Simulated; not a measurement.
Program: an electronic-structure code.

Input file:

```yaml
crystal:
  periodic: [false, false, false]
  atoms:
    - { symbol: W, position_ang: [0.0, 0.0, 0.0] }
    - { symbol: H, position_ang: [0.0, 0.0, 1.814999] }
    - { symbol: H, position_ang: [1.814999, 0.0, 0.0] }
    - { symbol: H, position_ang: [0.0, 1.814999, 0.0] }
    - { symbol: H, position_ang: [-1.814999, 0.0, 0.0] }
    - { symbol: H, position_ang: [0.0, -1.814999, 0.0] }
    - { symbol: H, position_ang: [0.0, 0.0, -1.814999] }
basis:
  gaussian: { orbitals: def2-SVP }
hamiltonian:
  xc: b3lyp
  dispersion: d4
md:
  timestep: -0.5
  n_steps: 25
  ensemble: nve
  temperature: 100.0
  initial_velocities: maxwell_boltzmann
  seed: 471323
```

Launched with:

```bash
$ dft run input.yaml --threads 1 --pin off --max-ram 2048MiB --backend cpu --events-out ev --progress --plain --runs-dir out
```

Q: Does this input run?

A: The input was rejected before any iteration.

```
Error: invalid value for `md.timestep`: must be finite and > 0; got -0.5 fs
```

Run time: the B3LYP-D4/def2-SVP dynamics run behind this (7 atoms in its input) lasted 0.03 s of wall time on one thread of Arm Neoverse V1. The host was shared, and the program was a development build.
